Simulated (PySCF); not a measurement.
**One molecule, a ladder of functionals, a line**

Molecule: SMILES B(C(=C(F)F)F)P, C2H3BF3P.

Molfile (atoms numbered from 1):
```
C2H3BF3P
     RDKit          3D

 10  9  0  0  0  0  0  0  0  0999 V2000
   -2.7002    1.4569   -0.0931 F   0  0  0  0  0  0  0  0  0  0  0  0
   -1.8142    0.5671   -0.4250 C   0  0  0  0  0  0  0  0  0  0  0  0
   -2.2061   -0.1464   -1.4376 F   0  0  0  0  0  0  0  0  0  0  0  0
   -0.6299    0.4059    0.2063 C   0  0  0  0  0  0  0  0  0  0  0  0
   -0.4123    1.2456    1.2355 F   0  0  0  0  0  0  0  0  0  0  0  0
    0.4182   -0.6221   -0.2080 B   0  0  0  0  0  0  0  0  0  0  0  0
    1.9646   -0.8888    0.8261 P   0  0  0  0  0  0  0  0  0  0  0  0
    0.1822   -1.3628   -1.1281 H   0  0  0  0  0  0  0  0  0  0  0  0
    2.3151    0.4385    1.1910 H   0  0  0  0  0  0  0  0  0  0  0  0
    2.9327   -1.1146   -0.1878 H   0  0  0  0  0  0  0  0  0  0  0  0
  1  2  1  0
  2  3  1  0
  2  4  2  3
  4  5  1  0
  4  6  1  0
  6  7  1  0
  6  8  1  0
  7  9  1  0
  7 10  1  0
M  END
```

GIAO shieldings (ppm, equivalent atoms averaged) in PySCF 2.14 on the PBE0-D3(BJ)/def2-SVP geometry, basis pcSseg-1, gas phase, non-relativistic:

```csv
functional,exact exchange (%),σ(F1),σ(F3),σ(F5),σ(C4)
PBE,0,233.0,239.2,345.0,33.5
PBE0,25,251.5,261.2,369.8,40.0
mPW1PW91,25,251.8,261.7,369.9,39.1
BHandHLYP,50,268.7,282.2,391.8,40.5
HF,100,295.7,312.1,426.1,55.1
```

Task: Fit each shielding as a line in the percentage of exact exchange.

Result: σ(F1) = 235.4 + 0.62 x (rms 1.7 ppm); σ(F3) = 242.5 + 0.72 x (rms 2.5 ppm); σ(F5) = 348.6 + 0.80 x (rms 2.6 ppm); σ(C4) = 33.4 + 0.21 x (rms 1.7 ppm). The functionals also differ in their semilocal parts, which the line can't hold; Hartree–Fock has no correlation at all.

Task: What does the line predict for B3LYP (20 %), and what does the run give?

Result: σ(F1): 247.8 predicted, 248.6 computed; σ(F3): 256.9 predicted, 259.1 computed; σ(F5): 364.6 predicted, 366.2 computed; σ(C4): 37.6 predicted, 32.8 computed ppm.

Wall-clock times with 10 atoms in the input: HF/pcSseg-1 NMR shielding, 6.1 s; BHandHLYP/pcSseg-1 NMR shielding, 12 s; B3LYP/pcSseg-1 NMR shielding, 12 s; PBE0/pcSseg-1 NMR shielding, 12 s; mPW1PW91/pcSseg-1 NMR shielding, 13 s; PBE/pcSseg-1 NMR shielding, 17 s. They ran on one thread of Arm Neoverse V1. Each time covers all that its run computed. The hosts were shared with other jobs, which can slow a run.
